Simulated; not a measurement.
Task: Name a neutral molecule of Al, C, O, Se and H with HOMO energy (ωB97M-V/def2-TZVPP) between -10.00 and -9.70 eV and zero-point energy (PBE0-D4/def2-TZVP) between 133 and 149 kJ/mol (PBE0-D4/def2-TZVP geometry).

Result: `[AlH2][O]C[SeH]` (-9.87 eV, 141.7 kJ/mol). Other molecules can fit too; these were computed, each in one conformer that needn't be the lowest.

Wall-clock time of a run on this molecule: PBE0-D4/def2-TZVP vibrational analysis, 2 min. It ran on 4 threads of Intel Xeon Platinum 8259CL. Shared host; development build.
